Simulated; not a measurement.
`[SiH3][CH]([SiH3])[GaH2]` + `CSS` → `CSS[SiH3]` + `[SiH3][CH2][GaH2]` at 298.15 K and 1 bar (ligand exchange at the Si–C bond).

Calculated with an electronic-structure code (gas phase, PBE0-D4/def2-TZVP geometries, no zero-point term in ΔE). CCSD(T)/CBS is the MP2 limit (def2-TZVPP, def2-QZVPP) plus CCSD(T) − MP2 in def2-TZVPP, frozen cores. For Ga outer-core shells are correlated without core-valence functions, which leaves a few kJ/mol of doubt a bond. Scalar relativity is left out up to krypton. One conformer a species, not always the lowest.

```tsv
species	CCSD(T)/CBS energy (Eh)	H − E (kJ/mol)	S (J/(mol·K))
`[SiH3][CH]([SiH3])[GaH2]`	-2545.55189	235.7	398.2
`CSS`	-836.00794	141.3	294.2
`CSS[SiH3]`	-1126.31043	193.5	349.0
`[SiH3][CH2][GaH2]`	-2255.26496	188.4	337.9
```

H − E and S are ideal-gas, rigid-rotor, harmonic terms from PBE0-D4/def2-TZVP, for one conformer and one mirror image of each species. 1 Eh = 2625.50 kJ/mol, R = 8.31446 J/(mol·K).

Q: By hand: ΔE, ΔH, ΔS and ΔG.

A: ΔE = (-1126.31043) + (-2255.26496) − (-2545.55189) − (-836.00794) = -0.01556 Eh = -40.9 kJ/mol. Δ(H − E) = 193.5 + 188.4 − 235.7 − 141.3 = 4.9, so ΔH = -36.0 kJ/mol. ΔS = 349.0 + 337.9 − 398.2 − 294.2 = -5.5 J/(mol·K). ΔG = -36.0 − 298.15 × (-5.5)/1000 = -34.4 kJ/mol.

Q: By hand: the equilibrium constant, and the temperature at which ΔG would vanish if ΔH and ΔS stayed fixed.

A: log₁₀ K = −ΔG/(RT ln 10) = 6.0. ΔG = 0 at ΔH/ΔS = 6545 K, far beyond where these terms or the molecules hold.

The number of gas molecules stays the same, so ΔS is small and ΔH decides. A doubt of 5 kJ/mol in ΔE shifts log₁₀ K by 0.9 here. Other conformers and mirror images would add mixing entropy, several J/(mol·K) or more a flexible species. Modes under 60 cm⁻¹, often nearly free rotors, make the harmonic entropy too high. These are equilibria of isolated gas molecules and say nothing of rates. Largest T1 diagnostic: 0.013 (customary marks: 0.02 for closed shells, 0.045 for open ones).

Wall-clock times of runs on species here (7 to 13 atoms): PBE0-D4/def2-TZVPP single point (4 runs), 2.2 to 5.5 s each; MP2/def2-QZVPP single point (4 runs), 11 to 39 s each; PBE0-D4/def2-TZVP relaxation (4 runs), 13 s to 2.4 min each; CCSD(T)/def2-TZVPP single point (4 runs), 23 s to 5.1 min each; PBE0-D4/def2-TZVP vibrational analysis (4 runs), 57 s to 3.9 min each. They ran on 2 to 4 threads of Arm Neoverse V1 or Arm Neoverse V2 (where recorded). Some hosts were shared with other jobs. The program was a development build.
